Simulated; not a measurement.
Ionisation ladder of americium, from Am LXVII to Am LXXXVIII. Each ion is in the ground configuration listed by NIST, and IE = E(next ion) - E(this ion). Method: non-relativistic Kohn-Sham, LDA (Slater exchange, Perdew-Wang correlation), spin-unpolarised, spherical densities, point nucleus; relativity is left out, which matters for an element this heavy; computed with a radial shooting solver on a logarithmic mesh with Libxc functionals.

| species | configuration | E (hartree) | IE, Delta-SCF (eV) | -e(HOMO) (eV) | HOMO | <r> HOMO (bohr) | IE, NIST (eV) | kind | error (eV) |
|---|---|---|---|---|---|---|---|---|---|
| Am LXVII | [Ar] 3d10 4s1 | -23829.1853 | 4520.9 | 4485.6 | 4s | 0.304 | 5050 | theory | -529.1 |
| Am LXVIII | [Ar] 3d10 | -23663.0465 | 8073.3 | 7985.4 | 3d | 0.131 | 8040 | theory | +33.3 |
| Am LXIX | [Ar] 3d9 | -23366.3593 | 8250.0 | 8161.4 | 3d | 0.130 | 8210 | theory | +40.0 |
| Am LXX | [Ar] 3d8 | -23063.1788 | 8428.0 | 8338.8 | 3d | 0.130 | 8390 | theory | +38.0 |
| Am LXXI | [Ar] 3d7 | -22753.4546 | 8607.4 | 8517.5 | 3d | 0.129 | 8590 | theory | +17.4 |
| Am LXXII | [Ar] 3d6 | -22437.1373 | 8788.2 | 8697.6 | 3d | 0.128 | 8770 | theory | +18.2 |
| Am LXXIII | [Ar] 3d5 | -22114.1781 | 8970.2 | 8879.0 | 3d | 0.128 | 8950 | theory | +20.2 |
| Am LXXIV | [Ar] 3d4 | -21784.5293 | 9153.5 | 9061.6 | 3d | 0.127 | 9380 | theory | -226.5 |
| Am LXXV | [Ar] 3d3 | -21448.1445 | 9338.0 | 9245.6 | 3d | 0.126 | 9560 | theory | -222.0 |
| Am LXXVI | [Ar] 3d2 | -21104.9784 | 9523.7 | 9430.7 | 3d | 0.126 | 9770 | theory | -246.3 |
| Am LXXVII | [Ar] 3d1 | -20754.9878 | 9710.6 | 9617.0 | 3d | 0.125 | 9960 | theory | -249.4 |
| Am LXXVIII | [Ar] | -20398.1314 | 10205.8 | 10125.6 | 3p | 0.145 | 10490 | theory | -284.2 |
| Am LXXIX | [Ne] 3s2 3p5 | -20023.0759 | 10366.4 | 10286.0 | 3p | 0.145 | 10650 | theory | -283.6 |
| Am LXXX | [Ne] 3s2 3p4 | -19642.1175 | 10527.4 | 10446.8 | 3p | 0.144 | 10830 | theory | -302.6 |
| Am LXXXI | [Ne] 3s2 3p3 | -19255.2444 | 10688.5 | 10607.9 | 3p | 0.144 | 11000 | theory | -311.5 |
| Am LXXXII | [Ne] 3s2 3p2 | -18862.4506 | 10849.5 | 10769.0 | 3p | 0.143 | 12400 | theory | -1550.5 |
| Am LXXXIII | [Ne] 3s2 3p1 | -18463.7392 | 11010.0 | 10929.9 | 3p | 0.143 | 12600 | theory | -1590.0 |
| Am LXXXIV | [Ne] 3s2 | -18059.1294 | 11334.7 | 11261.3 | 3s | 0.152 | 13000 | theory | -1665.3 |
| Am LXXXV | [Ne] 3s1 | -17642.5855 | 11476.1 | 11407.3 | 3s | 0.151 | 13190 | theory | -1713.9 |
| Am LXXXVI | [Ne] | -17220.8479 | 26583 | 26370 | 2p | 0.0551 | 27110 | theory | -527.1 |
| Am LXXXVII | [He] 2s2 2p5 | -16243.9435 | 27010 | 26796 | 2p | 0.0549 | 27550 | theory | -540.3 |
| Am LXXXVIII | [He] 2s2 2p4 | -15251.3552 | 27437 | 27223 | 2p | 0.0547 | 28040 | theory | -602.5 |

Reference values: NIST Atomic Spectra Database (exp. = measured, semi-emp. = semi-empirical, theory = theoretical value adopted there). The ionisation energy per charge of the ion left behind rises most, in proportion, at Am LXXXVI ([Ne]), from 135.01 to 309.10 eV. Relativity is left out here, which matters for elements this heavy. Spin polarisation and multiplet splitting are left out, so open shells lie too high by an amount that depends on their filling.

Beside tabulated values, note that spin-unpolarised runs miss the spin-polarisation part of the exchange energy of open shells.

Time and hardware: 23 timed runs behind this needed 0.02 to 0.05 s of wall time each (median 0.04 s), on one thread (processor not recorded).
